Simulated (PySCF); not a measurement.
Intended: CH₃O (SMILES C=[OH+]), charge +1, singlet, geometry from GFN2-xTB, PySCF with MP2/def2-SVP.

Input for PySCF:
```python
from pyscf import gto, scf, mp

mol = gto.M(
    atom='''
O    -0.103649   -0.129330    0.589891
C     0.111729    0.040165   -0.600830
H     0.141939    1.016085   -1.104047
H     0.288384   -0.857768   -1.211331
H    -0.271502    0.635328    1.201233
''',
    basis='def2-svp',
    charge=1,
    spin=1,
    verbose=3,
)

mf = scf.RHF(mol)
mf.kernel()

pt = mp.MP2(mf)
pt.kernel()
print('E(MP2) = %.10f' % pt.e_tot)
```

What the program printed (banner, timings and long lists left out):

```
Traceback (most recent call last):
  File "input.py", line 3, in <module>
  File "site-packages/pyscf/gto/mole.py", line 119, in M
  File "site-packages/pyscf/gto/mole.py", line 2604, in build
  File "site-packages/pyscf/gto/mole.py", line 2392, in nelec
RuntimeError: Electron number 16 and spin 1 are not consistent
Note mol.spin = 2S = Nalpha - Nbeta, not 2S+1
```

Q: What went wrong, and how is it mended?

A: spin was given the multiplicity 2S+1, but PySCF reads 2S. The run stops with an error: `RuntimeError: Electron number 16 and spin 1 are not consistent`. Mend: spin=0.
```diff
     charge=1,
-    spin=1,
+    spin=0,
 )
```
The mended run converges to -114.38252 Eh.
